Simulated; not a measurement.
Reactions of `[SiH3]C[Se][SiH3]`.

Calculated with an electronic-structure code (gas phase, PBE0-D4/def2-TZVP geometries, no zero-point term in ΔE). CBS: MP2 limit from def2 TZ/QZ plus the TZ coupled-cluster correction, frozen cores. This one scheme is used for every species. DFT in def2-TZVPP. For Br, Se outer-core shells are correlated without core-valence functions, which leaves a few kJ/mol of doubt a bond. Scalar relativity is left out up to krypton. One conformer a species, not always the lowest.

```json
{"reaction": "`[SiH3]C[Se][SiH3]` + `N[SiH](F)Br` → `F[SiH](Br)N[SiH3]` + `[SiH3]C[SeH]`", "B2PLYP (kJ/mol)": "2"}
{"reaction": "`[SiH3]C[Se][SiH3]` + `BBC` → `BB(C)C[SiH3]` + `[SiH3][SeH]`", "B2PLYP (kJ/mol)": "-65"}
{"reaction": "`[SiH3]C[Se][SiH3]` + `C#C` → `C#C[Se][SiH3]` + `C[SiH3]`", "B2PLYP (kJ/mol)": "-22"}
{"reaction": "`[SiH3]C[Se][SiH3]` + `NC1O[SiH2]1` → `N[C@H]1O[Si@@H]1[SiH3]` + `[SiH3]C[SeH]`", "B2PLYP (kJ/mol)": "54"}
{"reaction": "`[SiH3]C[Se][SiH3]` + `BS` → `BS[SiH3]` + `[SiH3]C[SeH]`", "B2PLYP (kJ/mol)": "9"}
{"reaction": "`[SiH3]C[Se][SiH3]` + `OC(F)F` → `FC(F)O[SiH3]` + `C[Se][SiH3]`", "B2PLYP (kJ/mol)": "-90"}
{"reaction": "`[SiH3]C[Se][SiH3]` + `N[SiH2]O[SiH3]` → `[SiH3]N[SiH2]O[SiH3]` + `[SiH3]C[SeH]`", "B2PLYP (kJ/mol)": "2"}
{"reaction": "`[SiH3]C[Se][SiH3]` + `CF` → `FC[Se][SiH3]` + `C[SiH3]`", "B2PLYP (kJ/mol)": "-12"}
```

Give the CCSD(T)/CBS values in the same order. (An estimate is asked.)

The program gave: 5, -65, -11, 57, 11, -83, 4, -5 kJ/mol.

Largest T1 diagnostic: 0.015, for `N[C@H]1O[Si@@H]1[SiH3]`.

Wall times of runs on species here (4 to 15 atoms): PBE0-D4/def2-TZVPP single point (21 runs), 0.4 to 7 s each on 2 to 4 threads, plus one NVIDIA H100 GPU for one of the runs; PBE0-D4/def2-TZVP vibrational analysis (16 runs), 6 s to 4 min each on 2 to 4 threads. They ran on various AMD EPYC, Arm Neoverse and Intel Xeon processors (where recorded). Some hosts and some GPUs were shared with other jobs. The program was a development build.
